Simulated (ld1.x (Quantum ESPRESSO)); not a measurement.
**Plane-wave convergence, RRKJ potential for carbon (C)**

```
Element                 : C (Z = 6)
Generator               : ld1.x (Quantum ESPRESSO) 7.5
Type                    : norm-conserving RRKJ (Kleinman–Bylander form)
Functional              : LDA (PZ)
Relativity              : scalar-relativistic
Frozen core             : [He]
Valence charge          : 4
Reference configuration : 2s2 2p1 (charge +1)
Partial waves           : 2s (bound): rc 1.15 bohr; 2p (bound): rc 2.75 bohr
Local potential         : all-electron potential smoothed inside 2.55 bohr (lloc = -2)
Core correction         : none
rho0                    : 0.005
```

The pseudo-atom Hamiltonian at the reference potential is diagonalised in spherical Bessel functions j_l(qr) that vanish at 20 bohr, with q² up to the cutoff. All-electron valence levels (Ry): 2s -1.8821, 2p -1.2585.

Q: How do the lowest levels (Ry) of each channel move with the cutoff, and are there ghosts?

A:

```
cutoff (Ry)     s #1     p #1     d #1     d #2     f #1  Σ f·Δε (mRy)
          8  -1.7132  -1.0915  -0.1410  -0.0458  -0.0430         504.8
         12  -1.7291  -1.2317  -0.1410  -0.0458  -0.0430         332.7
         15  -1.7443  -1.2558  -0.1410  -0.0458  -0.0430         278.2
         21  -1.7907  -1.2584  -0.1410  -0.0458  -0.0430         182.8
         30  -1.8322  -1.2585  -0.1410  -0.0458  -0.0430          99.9
         40  -1.8629  -1.2585  -0.1410  -0.0458  -0.0430          38.5
         45  -1.8688  -1.2585  -0.1410  -0.0458  -0.0430          26.5
         55  -1.8775  -1.2585  -0.1410  -0.0458  -0.0430           9.1
         70  -1.8812  -1.2585  -0.1410  -0.0458  -0.0430           1.8
         80  -1.8818  -1.2585  -0.1410  -0.0458  -0.0430           0.7
        100  -1.8821  -1.2585  -0.1410  -0.0458  -0.0430           0.0
        400  -1.8821  -1.2585  -0.1410  -0.0458  -0.0430           0.0
```

Result: no extra level below or beside the all-electron valence levels (s, p, d, f tested); 10 mRy is reached at 55 Ry and 1 mRy at 80 Ry.

Its largest configuration-test error is +1234 meV.

The calculation behind this took 1.1 s of wall time on one thread (processor not recorded).
